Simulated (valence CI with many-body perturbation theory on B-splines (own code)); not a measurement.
# E1 line list for Md XX

Method: valence CI with perturbative core correlation (CI+MBPT): four valence electrons over a frozen Dirac-Fock core [Xe] 4f14 5d10, a basis of 7 s, 7 p, 7 d, 7 f, 4 g, 2 h functions for each j, with the one-electron correlation potential Σ1 (screened to all orders), the two-electron term Σ2, the three-electron term Σ3, Breit, model QED; selected single and double excitations, second order for the rest, scaled by the run's own slope (own B-spline code, finite nucleus).

No measured spectrum was set against this ion. As an estimate, terms of the open shell hold to a few per cent of their energy, and close levels can change places; configurations with another count of f electrons can be misplaced by thousands of cm⁻¹.

Lines 201 to 250 of 570 in falling wavelength, among levels below 54.715 eV, chosen from the strongest by gf and those to the six lowest levels. Wavelengths and rates use the calculated energies, so an error of 2000 cm⁻¹ moves a line at 46.72 nm by 0.93 % and its rate by three times that or more. Electric multipoles are in the length gauge, E1 and E2 with the static RPA response of the core. Weak lines are less certain than strong ones. Lines between different terms over intervals too small for the method are left out, as are lines whose strength nearly cancels. Where a level lies close to another of its J and parity, the split of strength between their lines is uncertain. The highest levels of a list are the least certain.

Levels are named by their leading jj configuration (3d3/2^4 stands for four electrons in 3d with j = 3/2), which in mixed levels can hold well under half, so a name can repeat and another be missing. Letters in brackets count levels of one name in rising energy.

```tsv
λ vac (nm)	Upper	Lower	A (s⁻¹)	S (a.u.)
46.72	(5f5/2^3 5f7/2) J=4 [c]	(5f5/2^2 5f7/2 6s) J=5 [b]	2.36e+07	1.07e-02
46.63	(5f5/2 5f7/2^2 6s) J=4 [c]	(5f5/2 5f7/2 6s^2) J=5	1.51e+06	6.82e-04
46.62	(5f5/2^2 5f7/2^2) J=3 [b]	(5f5/2^2 5f7/2 6s) J=4 [b]	3.53e+07	1.24e-02
46.55	(5f7/2^3 6s) J=5 [b]	(5f7/2^2 6s^2) J=6	9.84e+06	5.39e-03
46.55	(5f5/2 5f7/2^2 6s) J=6 [c]	(5f5/2 5f7/2 6s^2) J=5	2.56e+07	1.65e-02
46.48	(5f5/2 5f7/2^3) J=7	(5f5/2^2 5f7/2 6s) J=7 [b]	5.49e+06	4.08e-03
46.40	(5f5/2^2 5f7/2 6s) J=3 [d]	(5f5/2^2 6s^2) J=2	7.72e+06	2.66e-03
46.36	(5f5/2^2 5f7/2^2) J=2 [c]	(5f5/2^2 5f7/2 6s) J=2 [b]	1.29e+07	3.16e-03
46.35	(5f5/2 5f7/2 6s 6p1/2) J=1 [b]	(5f5/2 6s^2 6p1/2) J=2	2.55e+07	3.76e-03
46.34	(5f5/2^2 5f7/2^2) J=5 [a]	(5f5/2^2 5f7/2 6s) J=5 [b]	6.39e+06	3.45e-03
46.27	(5f5/2 5f7/2 6s 6p1/2) J=2 [c]	(5f5/2 6s^2 6p1/2) J=2	2.44e+07	5.96e-03
46.27	(5f5/2 5f7/2^2 6s) J=2 [d]	(5f5/2 5f7/2 6s^2) J=3	5.69e+06	1.39e-03
46.25	(5f5/2^2 5f7/2 6s) J=3 [c]	(5f5/2^2 6s^2) J=4	1.15e+06	3.95e-04
46.17	(5f5/2^2 5f7/2 6s) J=5 [c]	(5f5/2^2 6s^2) J=4	4.56e+06	2.44e-03
46.05	(5f5/2^2 5f7/2^2) J=6 [c]	(5f5/2^2 5f7/2 6s) J=6 [c]	4.32e+06	2.70e-03
46.04	(5f5/2 5f7/2^2 6s) J=2 [a]	(5f5/2^2 6s^2) J=2	2.60e+06	6.27e-04
46.04	(5f5/2^2 5f7/2 6s) J=1 [c]	(5f5/2^2 6s^2) J=2	4.80e+07	6.94e-03
46.03	(5f5/2^2 5f7/2^2) J=3 [c]	(5f5/2^2 5f7/2 6s) J=3 [c]	1.08e+07	3.64e-03
46.03	(5f5/2^3 6p1/2) J=5	(5f5/2^2 5f7/2 6s) J=4 [c]	8.12e+06	4.30e-03
45.92	(5f5/2 5f7/2^2 6s) J=1 [c]	(5f5/2^2 6s^2) J=0	1.13e+07	1.62e-03
45.90	(5f5/2^2 6s 6p1/2) J=2	(5f5/2 5f7/2 6s^2) J=1	1.51e+07	3.61e-03
45.90	(5f5/2 5f7/2^2 6s) J=4 [d]	(5f5/2 5f7/2 6s^2) J=3	3.21e+06	1.38e-03
45.82	(5f5/2 5f7/2^2 6s) J=4 [d]	(5f5/2 5f7/2 6s^2) J=4	5.16e+06	2.21e-03
45.76	(5f5/2 5f7/2 6s 6p1/2) J=3 [b]	(5f7/2^2 6s^2) J=2	2.24e+07	7.41e-03
45.74	(5f5/2 5f7/2^2 6s) J=5 [c]	(5f5/2 5f7/2 6s^2) J=5	1.34e+07	6.97e-03
45.67	(5f5/2^2 5f7/2^2) J=4 [c]	(5f5/2^2 5f7/2 6s) J=5 [c]	6.81e+06	2.88e-03
45.60	(5f5/2^2 5f7/2^2) J=4 [c]	(5f5/2^2 5f7/2 6s) J=3 [c]	1.14e+07	4.78e-03
45.48	(5f5/2^3 5f7/2) J=6 [b]	(5f5/2^2 5f7/2 6s) J=5 [b]	4.50e+06	2.72e-03
45.31	(5f5/2 5f7/2^2 6s) J=2 [g]	(5f5/2 6s^2 6p1/2) J=3	5.82e+07	1.34e-02
45.24	(5f5/2^3 6p1/2) J=5	(5f5/2^2 5f7/2 6s) J=4 [b]	9.96e+06	5.01e-03
45.14	(5f5/2^2 6s 6p1/2) J=1 [b]	(5f7/2^2 6s^2) J=2	2.40e+07	3.27e-03
45.12	(5f5/2^2 5f7/2^2) J=5 [b]	(5f5/2^2 5f7/2 6s) J=4 [a]	9.20e+06	4.59e-03
45.07	(5f5/2 5f7/2^2 6s) J=3 [c]	(5f5/2 5f7/2 6s^2) J=3	1.10e+06	3.49e-04
45.06	(5f5/2 5f7/2^2 6s) J=3 [g]	(5f5/2 6s^2 6p1/2) J=3	1.06e+07	3.34e-03
44.99	(5f5/2 5f7/2^2 6s) J=3 [c]	(5f5/2 5f7/2 6s^2) J=4	9.33e+05	2.94e-04
44.96	(5f5/2 5f7/2^2 6s) J=3 [h]	(5f5/2 6s^2 6p1/2) J=2	1.17e+07	3.68e-03
44.95	(5f5/2^2 5f7/2^2) J=3 [a]	(5f5/2^3 6s) J=3	1.28e+07	4.00e-03
44.90	(5f5/2^2 5f7/2^2) J=5 [c]	(5f5/2^2 5f7/2 6s) J=5 [b]	1.85e+07	9.11e-03
44.81	(5f5/2 5f7/2^2 6s) J=5 [d]	(5f5/2 5f7/2 6s^2) J=4	7.28e+06	3.56e-03
44.69	(5f5/2^2 5f7/2^2) J=7 [b]	(5f5/2^2 5f7/2 6s) J=6 [b]	8.83e+06	5.83e-03
44.58	(5f5/2^2 6s 6p1/2) J=1 [a]	(5f5/2 5f7/2 6s^2) J=2	2.19e+07	2.88e-03
44.51	(5f5/2 5f7/2^2 6s) J=3 [a]	(5f5/2^2 6s^2) J=2	9.59e+06	2.92e-03
44.42	(5f5/2^2 5f7/2^2) J=2 [b]	(5f5/2^3 6s) J=3	1.28e+07	2.77e-03
44.35	(5f5/2^3 6p1/2) J=5	(5f5/2^2 5f7/2 6s) J=5 [b]	9.44e+07	4.47e-02
44.35	(5f5/2^2 5f7/2 6s) J=5 [d]	(5f5/2^2 6s^2) J=4	4.43e+06	2.10e-03
44.30	(5f5/2^2 5f7/2^2) J=4 [d]	(5f5/2^2 5f7/2 6s) J=3 [b]	1.26e+07	4.85e-03
44.28	(5f5/2^2 6s 6p1/2) J=2	(5f5/2 5f7/2 6s^2) J=2	1.38e+07	2.95e-03
44.27	(5f5/2^2 5f7/2 6s) J=3 [d]	(5f5/2^2 6s^2) J=4	1.54e+06	4.62e-04
44.25	(5f7/2^3 6s) J=5 [a]	(5f5/2 5f7/2 6s^2) J=4	5.76e+06	2.71e-03
44.25	(5f5/2 5f7/2 6s 6p1/2) J=3 [a]	(5f5/2 5f7/2 6s^2) J=2	6.17e+07	1.85e-02
```

Cost: the run behind this took 6.8 min on one thread of Intel Xeon at 2.3 GHz. The host was shared with other jobs.
